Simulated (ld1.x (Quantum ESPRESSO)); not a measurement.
# francium (Fr): RRKJ pseudisation with PBEsol, scalar-relativistic reference atom.

Fr, norm-conserving RRKJ (Kleinman–Bylander form), made with ld1.x (Quantum ESPRESSO) 7.5 (PBEsol, scalar-relativistic). Core [Xe] 4f14 5d10, reference 6s2 6p6 6d0 7s0.75 7p0.25. Waves: 6s (bound): rc 2.20 bohr; 6p (bound): rc 2.30 bohr; 6d (bound, empty): rc 4.15 bohr. Local part: all-electron potential smoothed inside 3.30 bohr (lloc = -1). Core correction: none. rho0 = 0.02.

Occupied shells without a wave of their own: 7p, 7s. They enter only through the test configuration that unscreens the potential.

All-electron outer shells of the reference configuration (PBEsol, scalar-relativistic, ld1.x):

```csv
shell,level (eV),outermost node (bohr),outermost maximum (bohr)
5p,-143.90,0.44,0.79
5d,-58.01,0.47,0.90
6s,-28.93,0.88,1.58
6p,-12.63,1.01,1.93
7s,-2.37,2.12,4.52
7p,-0.79,2.80,7.00
6d,-0.43,1.29,4.30
```

Q: Does this generation succeed?

A: No. ld1.x (Quantum ESPRESSO) 7.5 stopped with "compute_phi: phi has nodes before r_c": the RRKJ expansion in Bessel functions gave a pseudo-wave with a node inside its radius. Before that it printed "This function has    1 nodes for 0 < r <    2.303".

The run behind this lasted 0.12 s of wall time on one thread (processor not recorded).
